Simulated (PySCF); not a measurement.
Species: C5H4F3NO.
Geometry (GFN2-xTB, Å), atoms numbered from 1 in this order:
```
atom  x, y, z in Å
N1     2.9080    0.7710    0.0385
C2     2.4025   -0.4174    0.4437
O3     3.0661   -1.3286    0.8782
C4     0.9594   -0.4935    0.3017
C5    -0.2251   -0.6812    0.2333
C6    -1.6624   -0.8087    0.1093
C7    -2.2588    0.4709   -0.4592
F8    -1.7776    0.7640   -1.6749
F9    -3.5912    0.3799   -0.5842
F10   -2.0172    1.5370    0.3157
H11    2.3214    1.5070   -0.3124
H12    3.9015    0.9211    0.1007
H13   -1.9135   -1.6314   -0.5654
H14   -2.1138   -0.9907    1.0882
```

Computed with TDDFT B3LYP/def2-SVPD, vertical, gas phase, core orbitals frozen in the response (PySCF).

Computed states:

| state | E (eV) | f |
| --- | --- | --- |
| S1 | 4.85 | 0.0001 |
| S2 | 5.86 | 0.0004 |
| S3 | 6.02 | 0.046 |
| S4 | 6.32 | 0.094 |
| S5 | 6.67 | 0.0022 |
| S6 | 6.96 | 0.0064 |
| S7 | 6.97 | 0.019 |
| S8 | 7.16 | 0.152 |

Each state is given a Gaussian of 0.5 eV full width at half maximum, with ε(max) = 2.175×10⁸ f / Δν̃ (Δν̃ the width in cm⁻¹). The width is an assumption, not a result. The curve ends short of the highest state used, and states not computed would add to its high-energy end.

Question: Give the broadened spectrum and its maxima.

Answer: 
(λ (nm), ε (L mol⁻¹ cm⁻¹)): (189.1, 3222), (191.8, 4446), (194.4, 5557), (197.0, 6187), (199.7, 6186), (202.3, 5661), (205.0, 4789), (207.6, 3824), (210.2, 2869), (212.9, 1986), (215.5, 1298), (218.2, 772), (220.8, 435), (223.4, 228), (226.1, 108), (228.7, 50), (231.4, 21), (234.0, 9), (236.6, 4), (239.3, 2), (241.9, 2), (244.6, 2), (247.2, 2), (249.8, 3), (252.5, 3), (255.1, 3), (257.8, 3), (260.4, 3), (263.0, 3), (265.7, 2), (268.3, 2), (271.0, 1), (273.6, 1), (276.2, 1), (278.9, 1), (281.5, 0), (284.2, 0), (286.8, 0), (289.4, 0), (292.1, 0), (294.7, 0), (297.4, 0), (300.0, 0), (302.6, 0)

Maxima: 198 nm (6.25 eV), ε about 6300, made up of S3 (22%) and S4 (78%) (ε in L mol⁻¹ cm⁻¹; maxima over ε = 5, shares over 10%).

Question: What would ε be at 6.25 eV, the highest of these maxima, with half the width (0.25 eV)?

Answer: About 8920 L mol⁻¹ cm⁻¹ against 6270, a factor of about 1.4; a lone state at its own centre would give exactly 2.

Question: On this curve, what absorbance would a 10⁻³ mol/L sample give at 266 nm over a 1 cm path?

Answer: 266 nm is 4.661 eV, where ε is about 2.2 L mol⁻¹ cm⁻¹, so A = ε c l ≈ 0.0022 (Beer–Lambert, with the gas-phase spectrum and the assumed width).

Question: Coming from long wavelengths, where does ε first pass 100 L mol⁻¹ cm⁻¹?

Answer: At about 226 nm (5.48 eV), 0.63 eV above S1.

One conformer stands for the species.

Cost: the TDDFT B3LYP/def2-SVPD run behind this (14 atoms in its input) needed 84 s of wall time on one thread (processor not recorded).
